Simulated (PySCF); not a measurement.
**Steps of a relaxation of [Ac(H2CO)]3+**

[Ac(H2CO)]3+ (singlet). PySCF 2.14.0, RKS PBE0, Ac Stuttgart RSC 1997 with ECP60, O def2-SVP, C def2-SVP, H def2-SVP; non-relativistic Hamiltonian with scalar-relativistic core potentials where named; density fitting; no spin-orbit coupling. Origin of the start: template. Columns: position (Å) and force (eV/Å). Energies are counted from the last step; some of the 6 steps are shown. Forces carry noise of the integration grid, about 0.01 to 0.03 eV/Å.

Run from Python with OMP_NUM_THREADS=2. Where DIIS fails, smearing, a level shift and second-order steps follow.
It took 34 s on 2 threads of Arm Neoverse V1, on a shared host, from the converged density of the start.

```xyz
5
step 0  E = 0.489 eV
Ac    0.0000    0.0000   -0.3758     0.00    0.00    2.18
O     0.0000    0.0000    2.2342     0.00    0.00   -3.92
C     0.0000    0.0000    3.4542     0.00    0.00    1.83
H     0.9400    0.0000    4.0342     0.31    0.00   -0.05
H    -0.9400    0.0000    4.0342    -0.31    0.00   -0.05
```

```xyz
5
step 2  E = 0.030 eV
Ac    0.0000    0.0000   -0.1208     0.00    0.00   -0.35
O     0.0000    0.0000    2.1354     0.00    0.00    1.88
C     0.0000    0.0000    3.4221     0.00    0.00   -1.16
H     0.9759    0.0000    3.9721    -0.26    0.00   -0.19
H    -0.9759    0.0000    3.9721     0.26    0.00   -0.19
```

```xyz
5
step 3  E = 0.005 eV
Ac    0.0000    0.0000   -0.1466     0.00    0.00    0.26
O     0.0000    0.0000    2.1575     0.00    0.00    0.29
C     0.0000    0.0000    3.4245     0.00    0.00   -0.45
H     0.9690    0.0000    3.9728    -0.08    0.00   -0.05
H    -0.9690    0.0000    3.9728     0.08    0.00   -0.05
```

**Question.** Where does the relaxation end?

**Answer.** It converges at step 5 in C2v:
```xyz
5
step 5  E = 0
Ac    0.0000    0.0000   -0.1283
O     0.0000    0.0000    2.1587
C     0.0000    0.0000    3.4182
H     0.9659    0.0000    3.9662
H    -0.9659    0.0000    3.9662
```

**Question.** How did the contacts change?

**Answer.** 
```csv
contact,start (Å),end (Å)
Ac1–O2 (H2CO),2.610,2.287
```
